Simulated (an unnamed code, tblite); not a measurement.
Removing an electron: (Et2Al-mu-PSiH3)2 (C₈H₃₂Al₂P₂Si₄). Charge 0, multiplicity 1. Geometry: PBE-D4/def2-SVP. The unnamed code, gas phase; energy differences of separate SCF runs; the oxidised species was run as a doublet alone.

```tsv
atom	x (Å)	y (Å)	z (Å)
Al1	0.9495	-1.1920	-1.2116
C2	2.9302	-1.0872	-1.2080
C3	3.5745	0.0480	-0.3973
C4	-0.0918	-2.4634	-2.3301
C5	0.1095	-2.2751	-3.8429
P6	-0.0518	1.0603	-1.4464
Si7	-1.8105	1.1087	-2.8536
Si8	1.2046	2.8260	-2.0649
Al9	-0.8154	1.1318	0.8915
C10	-2.8007	1.1183	0.9700
C11	-3.3873	0.7096	2.3313
C12	0.3918	2.2863	1.9661
C13	0.1932	2.1592	3.4857
P14	0.0249	-1.1843	1.0755
Si15	1.4540	-1.6339	2.7566
Si16	-1.5896	-2.7459	1.2442
H17	3.3040	-2.0749	-0.8491
H18	3.2562	-1.0304	-2.2727
H19	3.2868	0.0115	0.6755
H20	3.2649	1.0488	-0.7682
H21	4.6854	0.0266	-0.4318
H22	0.2009	-3.4957	-2.0285
H23	-1.1723	-2.3832	-2.0742
H24	-0.2002	-1.2616	-4.1790
H25	-0.4726	-3.0026	-4.4500
H26	1.1744	-2.3916	-4.1371
H27	-1.3481	1.1392	-4.2850
H28	-2.6275	-0.1285	-2.6131
H29	-2.6489	2.3291	-2.5885
H30	2.0448	3.2587	-0.8965
H31	0.2982	3.9580	-2.4754
H32	2.0943	2.4675	-3.2242
H33	-3.1831	0.4417	0.1721
H34	-3.1618	2.1330	0.6836
H35	-4.4992	0.6911	2.3338
H36	-3.0763	1.4022	3.1419
H37	-3.0519	-0.3043	2.6399
H38	1.4450	2.0492	1.6927
H39	0.2424	3.3433	1.6463
H40	0.9063	2.7826	4.0682
H41	-0.8282	2.4651	3.7965
H42	0.3272	1.1129	3.8376
H43	0.6898	-1.8233	4.0390
H44	2.4023	-0.4781	2.8977
H45	2.2337	-2.8869	2.4626
H46	-1.0621	-4.1007	0.8576
H47	-2.1119	-2.8117	2.6535
H48	-2.6975	-2.3536	0.3086
```

The xTB rows come from tblite. HSE06 is defined as in plane-wave codes, on full-range PBE exchange. Single mean-field runs in def2-TZVP are fitted with def2-universal-jkfit. HOMO above LUMO, or a gap near zero within one spin, warns that the state may not be the lowest or that an electron is smeared out.

| level | −HOMO (eV) | vertical IE (eV) | −LUMO (eV) | HOMO–LUMO gap (eV) |
| --- | --- | --- | --- | --- |
| GFN2-xTB | 9.32 | 11.05 | 5.97 | 3.35 |
| PBE0-D4/def2-TZVP | 6.69 | 7.90 | 0.94 | 5.75 |
| HSE06-D4/def2-TZVP | 6.31 | 7.86 | 1.30 | 5.01 |

(1) Estimate the rows for GFN1-xTB, PBE-D4/def2-TZVP.

Answers

(1) 
```csv
level,−HOMO (eV),vertical IE (eV),−LUMO (eV),HOMO–LUMO gap (eV),remarks
GFN1-xTB,10.39,12.11,6.38,4.01,–
PBE-D4/def2-TZVP,5.63,7.44,1.70,3.93,gap within one spin near zero (+1 doublet)
```

  Raw xTB energy differences between charge states are shifted by several eV; the methods need an empirical correction for them.

Run times behind this (inputs of 48 atoms), wall time on AMD EPYC 7R13: PBE0-D4/def2-TZVP single point in the unnamed code (2 runs), 11 to 13 s each on one NVIDIA H100 GPU, with 2 threads; PBE-D4/def2-TZVP single point in the unnamed code (2 runs), 9.5 to 17 s each on one NVIDIA H100 GPU, with 2 threads. Each time covers all that its run computed. The hosts and some GPUs were shared with other jobs. The unnamed code was a development build.
